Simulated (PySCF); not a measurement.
## C₆ coefficients of unlike pairs at PBE0

Calculated with PySCF 2.14 from the dipole response of each species, C₆(A,B) = (3/π) ∫ α_A(iu) α_B(iu) du, in atomic units, from isotropic polarisabilities. For ions this is the dispersion term alone; charge-induced terms of lower order in 1/R come first.

```
species                configuration                                                                               basis      relativity  α (bohr³)  C₆ (like pair)
    N²⁺            [He] 2s2 2p1 (2P)     aug-cc-pCVTZ-DK with one added diffuse shell each of s, p, d, f type (8s7p5d3f)   spin-free X2C      2.591           3.676
    Tl⁺      [Xe] 4f14 5d10 6s2 (1S)  aug-cc-pwCVTZ-DK3 with one added diffuse shell each of s, d, f type (12s10p9d6f1g)   spin-free X2C      20.72           166.6
    Pb⁺  [Xe] 4f14 5d10 6s2 6p1 (2P)                                           aug-cc-pVQZ-PP with ECP60MDF (7s7p5d3f2g)  core potential      27.63           235.9
     At  [Xe] 4f14 5d10 6s2 6p5 (2P)                                                          aug-cc-pVTZ-DK3 (9s8p6d3f)   spin-free X2C      39.78           485.9
```

Question: Estimate C₆ for Pb⁺ with Tl⁺.

Answer: The integral gives 197.2. The combination rule 2 C_A C_B / (C_A α_B/α_A + C_B α_A/α_B) gives 196.9 and the geometric mean 198.2.

No spin-orbit coupling is included.

The other pairs:

```json
{"pair": "Tl⁺, N²⁺", "C₆": "24.57"}
{"pair": "At, Pb⁺", "C₆": "337.8"}
{"pair": "At, N²⁺", "C₆": "40.82"}
{"pair": "Pb⁺, N²⁺", "C₆": "28.76"}
{"pair": "At, Tl⁺", "C₆": "281.0"}
```
